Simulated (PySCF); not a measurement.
HSn, doublet, at a GFN2-xTB geometry (such geometries of metal compounds can be far from the true shape) (core potentials on Sn).

PySCF was given this input:
```python
from pyscf import gto, scf, dft

mol = gto.Mole()
mol.atom = '''
    Sn   -0.00000000   -0.00000000   -0.03544185
    H     0.00000000    0.00000000    1.77209231
'''
mol.basis = 'def2-tzvp'
mol.ecp = {'Sn': 'def2-tzvp'}
mol.spin = 1
mol.verbose = 3
mol.build()

mf = dft.UKS(mol)
mf.xc = 'b97m_v'
mf.kernel()
```

Question: Predict the total energy from B97M-V/def2-TZVP (PySCF).

Answer: -214.8472 Eh

Question: Give the number of basis functions at the level B97M-V/def2-TZVP.

Answer: 56

Question: Predict the HOMO energy from B97M-V/def2-TZVP.

Answer: -4.10 eV

Question: Give the dipole moment at the level B97M-V/def2-TZVP.

Answer: 0.84 D

These values belong to the state on which the SCF converged, which isn't shown to be the lowest.
